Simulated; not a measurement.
Results of a calculation; reference values are marked as such.
Question: Spin polarisation of the 5d1 shell in neutral lanthanum. Start: [Xe] 5d(up 0.5, down 0.5) 6s2; electrons of 5d are moved from spin down to spin up, other shells keep equal spins. Level of theory: scalar-relativistic Kohn-Sham, PBE, spin-polarised, spherical densities, point nucleus (a radial shooting solver on a logarithmic mesh with Libxc functionals). Estimate the energy gained and the exchange splitting at a moment of 1 Bohr magnetons.

Answer: At moment 1 the spin-polarisation energy is -0.122 eV and the 5d exchange splitting 0.486 eV, that is 0.486 eV per Bohr magneton; E = -I m^2/4 would give I = 0.486 eV.

Time and hardware: of two timed runs behind this, the shorter needed 0.33 s of wall time and the longer 0.36 s, on one thread (processor not recorded).
